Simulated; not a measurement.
All-electron atom: Fm+ in [Rn] 5f12 7p1 (not the ground configuration).

Calculated with a radial shooting solver on a logarithmic mesh with Libxc functionals: scalar-relativistic Kohn-Sham, r2SCAN, spin-unpolarised, spherical densities, finite nucleus; meta-GGA in the generalised Kohn-Sham scheme; Fermi nuclear charge, rms radius 5.89 fm (estimated from 0.836 A^(1/3) + 0.57 fm).

Energy parts (eV):
part                       energy
total                  -944139.31
kinetic                1153648.22
electron-nucleus      -2429351.02
Hartree                 346538.70
exchange-correlation    -14975.21

Orbitals (lengths in bohr, moments of r in powers of bohr; r(90%) holds 90 % of the orbital's charge):
[
 {"orbital": "1s", "occ.": "2", "eigenvalue (eV)": "-142719.6", "<r>": "0.01200", "<r^2>": "0.0002050", "r(90%)": "0.0225"},
 {"orbital": "2s", "occ.": "2", "eigenvalue (eV)": "-27624.59", "<r>": "0.05031", "<r^2>": "0.003025", "r(90%)": "0.0790"},
 {"orbital": "2p", "occ.": "6", "eigenvalue (eV)": "-22204.01", "<r>": "0.04811", "<r^2>": "0.002845", "r(90%)": "0.0789"},
 {"orbital": "3s", "occ.": "2", "eigenvalue (eV)": "-7177.952", "<r>": "0.1301", "<r^2>": "0.01941", "r(90%)": "0.191"},
 {"orbital": "3p", "occ.": "6", "eigenvalue (eV)": "-5697.399", "<r>": "0.1363", "<r^2>": "0.02160", "r(90%)": "0.204"},
 {"orbital": "3d", "occ.": "10", "eigenvalue (eV)": "-4571.512", "<r>": "0.1247", "<r^2>": "0.01816", "r(90%)": "0.193"},
 {"orbital": "4s", "occ.": "2", "eigenvalue (eV)": "-1928.491", "<r>": "0.2793", "<r^2>": "0.08797", "r(90%)": "0.399"},
 {"orbital": "4p", "occ.": "6", "eigenvalue (eV)": "-1445.309", "<r>": "0.3043", "<r^2>": "0.1051", "r(90%)": "0.439"},
 {"orbital": "4d", "occ.": "10", "eigenvalue (eV)": "-1014.090", "<r>": "0.3147", "<r^2>": "0.1138", "r(90%)": "0.464"},
 {"orbital": "4f", "occ.": "14", "eigenvalue (eV)": "-578.6761", "<r>": "0.3047", "<r^2>": "0.1078", "r(90%)": "0.467"},
 {"orbital": "5s", "occ.": "2", "eigenvalue (eV)": "-449.6816", "<r>": "0.5688", "<r^2>": "0.3615", "r(90%)": "0.801"},
 {"orbital": "5p", "occ.": "6", "eigenvalue (eV)": "-295.7408", "<r>": "0.6444", "<r^2>": "0.4659", "r(90%)": "0.914"},
 {"orbital": "5d", "occ.": "10", "eigenvalue (eV)": "-147.8775", "<r>": "0.7440", "<r^2>": "0.6287", "r(90%)": "1.08"},
 {"orbital": "5f", "occ.": "12", "eigenvalue (eV)": "-13.6795", "<r>": "1.109", "<r^2>": "1.527", "r(90%)": "1.79"},
 {"orbital": "6s", "occ.": "2", "eigenvalue (eV)": "-69.8949", "<r>": "1.258", "<r^2>": "1.770", "r(90%)": "1.79"},
 {"orbital": "6p", "occ.": "6", "eigenvalue (eV)": "-34.4383", "<r>": "1.594", "<r^2>": "2.864", "r(90%)": "2.31"},
 {"orbital": "7p", "occ.": "1", "eigenvalue (eV)": "-5.9209", "<r>": "4.932", "<r^2>": "27.11", "r(90%)": "7.09"}
]

The highest occupied level is 7p at -5.921 eV. Summed over all electrons, <r^2> = 79.80 bohr^2, which gives a Langevin (diamagnetic) susceptibility term of -63.2 x 10^-6 cm^3/mol.

The run behind this took 0.15 s (wall time) on one thread (processor not recorded).
